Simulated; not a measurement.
Values are calculated unless marked as measured or tabulated.
Q: Coulomb parameter of the 3d shell of the zinc ion Zn3+ in the model configuration [Ar] 3d8 4s1, as a second difference U = [E(n + 1) + E(n - 1) - 2 E(n)] / (1)^2 with all orbitals relaxed. "Bare": the charge of the atom changes with n. "Screened": the 4s shell takes up the change at fixed total charge, which measures U(3d,3d) + U(4s,4s) - 2 U(3d,4s). Level of theory: scalar-relativistic Kohn-Sham, BLYP, spin-unpolarised, spherical densities, finite nucleus; Fermi nuclear charge, rms radius 3.9283 fm (a radial shooting solver on a logarithmic mesh with Libxc functionals). Estimate both.

A: U(bare) = 22.491 eV, U(screened by 4s) = 6.086 eV, against the Slater integral F0(3d,3d) = 32.042 eV with frozen orbitals.

Time and hardware: 5 timed runs behind this needed 0.12 to 0.13 s of wall time each (median 0.13 s), on one thread (processor not recorded).
